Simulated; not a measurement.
Consider the ligand exchange at the Si–S bond: `C#C[SiH2]S[SiH3]` + `[OH][Hf]([Cl])([Cl])[Cl]` → `[SiH3][O][Hf]([Cl])([Cl])[Cl]` + `C#C[SiH2]S`.

Isolated molecules relaxed with PBE0-D4/def2-TZVP; ΔE leaves out vibrations. CCSD(T)/CBS is the MP2 limit (def2-TZVPP, def2-QZVPP) plus CCSD(T) − MP2 in def2-TZVPP, frozen cores. Functionals use def2-TZVPP. B3LYP here is the variant with VWN-RPA as its local correlation; programs differ in this. def2 core potentials past Kr. For Hf outer-core shells are correlated without core-valence functions, which leaves a few kJ/mol of doubt a bond. Each species was taken in one conformer, which may not be the lowest.

`C#C[SiH2]S[SiH3]`:

Cartesian coordinates in Å:
```
C -2.425 0.416 0.519
C -1.613 -0.082 -0.220
Si -0.341 -0.815 -1.299
S 1.419 0.386 -1.318
Si 1.684 0.546 0.802
H -3.147 0.855 1.169
H -0.046 -2.179 -0.798
H -0.830 -0.868 -2.696
H 0.849 1.631 1.370
H 3.118 0.853 1.016
H 1.333 -0.742 1.454
```

`[OH][Hf]([Cl])([Cl])[Cl]`:

Cartesian coordinates in Å:
```
O 1.112 -0.971 -0.113
Hf -0.302 0.263 0.031
Cl 0.330 1.993 1.469
Cl -0.782 1.132 -2.085
Cl -2.187 -0.824 0.884
H 1.829 -1.593 -0.186
```

`[SiH3][O][Hf]([Cl])([Cl])[Cl]`:

```xyz
9

Si    1.030   -1.485   -0.386
O     0.109   -0.158   -0.043
Hf   -0.949    1.368    0.355
Cl   -0.338    2.159    2.465
Cl   -0.547    2.991   -1.274
Cl   -3.195    0.733    0.339
H     0.175   -2.694   -0.304
H     2.131   -1.571    0.603
H     1.583   -1.342   -1.755
```

`C#C[SiH2]S`:

Cartesian coordinates in Å:
```
C 2.257 -0.517 -0.453
C 1.114 -0.152 -0.343
Si -0.612 0.394 -0.172
S -1.408 -0.706 1.475
H 3.269 -0.840 -0.550
H -1.350 0.104 -1.425
H -0.647 1.855 0.085
H -2.623 -0.137 1.382
```

```csv
level,ΔE (kJ/mol),difference from CCSD(T)/CBS
PBE-D4,-31.0,14.7
r2SCAN-D4,-40.9,4.8
PBE0-D4,-34.2,11.5
B3LYP-D4,-47.8,-2.1
ωB97X-V,-44.3,1.4
ωB97M-V,-42.9,2.8
B2PLYP,-53.9,-8.2
PBE,-35.3,10.4
r2SCAN,-41.6,4.1
PBE0,-37.8,7.9
B3LYP,-54.9,-9.2
HF/def2-TZVPP,-69.3,-23.6
MP2/def2-TZVPP,-47.8,-2.1
SCS-MP2/def2-TZVPP,-55.2,-9.5
CCSD/def2-TZVPP,-55.7,-10.0
CCSD(T)/def2-TZVPP,-52.2,-6.5
HF/def2-QZVPP,-71.5,-25.8
MP2/def2-QZVPP,-44.9,0.8
SCS-MP2/def2-QZVPP,-52.1,-6.4
HF/CBS(def2),-71.8,-26.1
MP2/CBS(def2),-41.3,4.4
CCSD/CBS(def2),-49.2,-3.5
CCSD(T)/CBS,-45.7,0
```

Largest T1 diagnostic among the species: 0.014.

In def2-TZVPP, CCSD(T) changes the Hartree–Fock value by +17.1 kJ/mol (the triples alone add +3.5 kJ/mol) and MP2 changes it by +21.5 kJ/mol. The D4 term adds +7.1 kJ/mol with B3LYP and +3.6 kJ/mol with PBE0; it sums over pairs of atoms, weighted by their polarisabilities, and B3LYP, whose exchange is more repulsive, gets the larger term.

CCSD(T)/CBS has its own doubt, a few kJ/mol and more with outer-core shells, so smaller differences from it don't rank the levels.

Wall-clock times of runs on species here (6 to 11 atoms): PBE-D4/def2-TZVPP single point (4 runs), 2.4 to 3.1 s each on 2 to 4 threads, plus one NVIDIA H100 GPU for one of the runs; r2SCAN-D4/def2-TZVPP single point (4 runs), 4.8 to 7.5 s each on 2 to 4 threads, plus one NVIDIA H100 GPU for one of the runs; MP2/def2-QZVPP single point (4 runs), 4.8 to 24 s each on 2 to 4 threads, plus one NVIDIA H100 GPU for one of the runs; PBE0-D4/def2-TZVP vibrational analysis (3 runs), 87 s to 2 min each on 2 to 4 threads, plus one NVIDIA H100 GPU for one of the runs. They ran on various AMD EPYC and Arm Neoverse processors. The hosts and some GPUs were shared, so the times are rough. The program was a development build.
